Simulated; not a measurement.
All-electron atom: Cd8+ in [Ar] 3d10 4s2 4p(1/2: 1, 3/2: 4) 4d(3/2: 4, 5/2: 1) (not the ground configuration).

Method: Dirac Kohn-Sham, BLYP, spin-unpolarised, spherical densities, finite nucleus; Fermi nuclear charge, rms radius 4.6087 fm; computed with a radial shooting solver on a logarithmic mesh with Libxc functionals.

Energy parts (eV):
total: -151707.599
kinetic: 159111.644
electron-nucleus: -362171.168
Hartree: 55435.497
exchange-correlation: -4083.572

Orbitals (lengths in bohr, moments of r in powers of bohr; <r^-3> diverges for s and p1/2):
| orbital | occ. | eigenvalue (eV) | <r^-3> | <r^4> | <r^2> | small-component weight |
|---|---|---|---|---|---|---|
| 1s1/2 | 2 | -26664.39 | - | 4.064e-06 | 0.001250 | 3.10e-02 |
| 2s1/2 | 2 | -4086.381 | - | 0.0007154 | 0.02037 | 6.51e-03 |
| 2p1/2 | 2 | -3815.298 | - | 0.0004642 | 0.01519 | 6.53e-03 |
| 2p3/2 | 4 | -3622.691 | 3753 | 0.0005385 | 0.01651 | 6.25e-03 |
| 3s1/2 | 2 | -881.2915 | - | 0.03279 | 0.1464 | 1.85e-03 |
| 3p1/2 | 2 | -772.6745 | - | 0.03217 | 0.1415 | 1.80e-03 |
| 3p3/2 | 4 | -738.1451 | 684.7 | 0.03616 | 0.1503 | 1.73e-03 |
| 3d3/2 | 4 | -546.0050 | 106.3 | 0.03178 | 0.1308 | 1.61e-03 |
| 3d5/2 | 6 | -538.9675 | 99.74 | 0.03297 | 0.1334 | 1.59e-03 |
| 4s1/2 | 2 | -243.4576 | - | 0.9337 | 0.8024 | 5.26e-04 |
| 4p1/2 | 1 | -206.9308 | - | 1.160 | 0.8839 | 4.78e-04 |
| 4p3/2 | 4 | -200.1880 | 134.5 | 1.284 | 0.9307 | 4.59e-04 |
| 4d3/2 | 4 | -141.1129 | 16.70 | 2.205 | 1.183 | 3.60e-04 |
| 4d5/2 | 1 | -140.0213 | 15.65 | 2.269 | 1.201 | 3.55e-04 |

The highest occupied level is 4d5/2 at -140.02 eV. The density falls to 0.001 e/bohr^3 at r = 2.39 bohr. The electron density at the nucleus is 1.596e+05 e/bohr^3. Summed over all electrons, <r^2> = 14.79 bohr^2, which gives a Langevin (diamagnetic) susceptibility term of -11.7 x 10^-6 cm^3/mol.

The run behind this took 0.15 s of wall time on one thread (processor not recorded).
